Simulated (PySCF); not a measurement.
C₄H₁₀OSi.
Geometry (PBE0-D3(BJ)/def2-SVP, Å), atoms numbered from 1 in this order:
```
atom  x, y, z in Å
C1    -2.858   -0.436   -0.423
Si2   -1.389    0.241    0.500
O3    -0.038   -0.556   -0.086
C4     1.236   -0.331    0.414
C5     2.377   -0.460   -0.534
C6     1.989    0.897   -0.004
H7    -2.942   -1.523   -0.274
H8    -2.758   -0.244   -1.503
H9    -3.789    0.036   -0.073
H10   -1.515    0.000    1.974
H11   -1.249    1.717    0.283
H12    1.387   -0.690    1.441
H13    3.304   -0.923   -0.185
H14    2.112   -0.684   -1.570
H15    1.479    1.574   -0.695
H16    2.639    1.391    0.723
```

Method: core-valence-separated Tamm–Dancoff BHandHLYP/aug-pcX-1 (pcseg-1 on H, def2-SVPD on Si) in PySCF, non-relativistic, gas phase, PBE0-D3(BJ)/def2-SVP geometry. No empirical shift is added; at this level the pattern usually sits a few eV under experiment.

The lowest roots of each edge with f over 0.003 (five at most, numbered afresh; weaker and dark ones are left out), with transition dipoles (au) in the frame of the coordinates:

```json
{"root": "1", "edge": "C", "E (eV)": "285.13", "f": "0.0031", "μx": "0.0196", "μy": "0.0032", "μz": "0.0073"}
{"root": "2", "edge": "C", "E (eV)": "285.73", "f": "0.0102", "μx": "-0.0299", "μy": "0.0236", "μz": "0.0038"}
{"root": "3", "edge": "C", "E (eV)": "285.75", "f": "0.0135", "μx": "0.0336", "μy": "0.0220", "μz": "0.0178"}
{"root": "4", "edge": "C", "E (eV)": "285.82", "f": "0.0289", "μx": "-0.0392", "μy": "0.0371", "μz": "0.0348"}
{"root": "5", "edge": "C", "E (eV)": "285.97", "f": "0.0304", "μx": "-0.0098", "μy": "-0.0478", "μz": "0.0443"}
{"root": "6", "edge": "O", "E (eV)": "533.04", "f": "0.0134", "μx": "0.0118", "μy": "-0.0205", "μz": "-0.0216"}
{"root": "7", "edge": "O", "E (eV)": "533.72", "f": "0.0077", "μx": "0.0084", "μy": "0.0135", "μz": "0.0184"}
{"root": "8", "edge": "O", "E (eV)": "534.18", "f": "0.0097", "μx": "-0.0190", "μy": "0.0143", "μz": "-0.0132"}
{"root": "9", "edge": "O", "E (eV)": "534.27", "f": "0.0081", "μx": "0.0191", "μy": "-0.0047", "μz": "0.0152"}
{"root": "10", "edge": "O", "E (eV)": "534.53", "f": "0.0059", "μx": "0.0203", "μy": "0.0050", "μz": "0.0035"}
```

Q: Molecules are fixed in this frame and the field points along x. What effective strengths 3 f cos²θ do the roots have (θ between field and μ)?

A: root 1 (C1): 0.008, root 2 (C5/C6): 0.019, root 3 (C5/C6): 0.024, root 4 (C1): 0.032, root 5 (C1): 0.002, root 6 (O3): 0.005, root 7 (O3): 0.003, root 8 (O3): 0.014, root 9 (O3): 0.014, root 10 (O3): 0.016. Root 4 is the strongest. Averaged over all orientations cos²θ is 1/3, which gives f back.

One conformer stands for the species.

Cost: the PySCF run behind this (16 atoms in its input) took 54 s on one thread (processor not recorded).
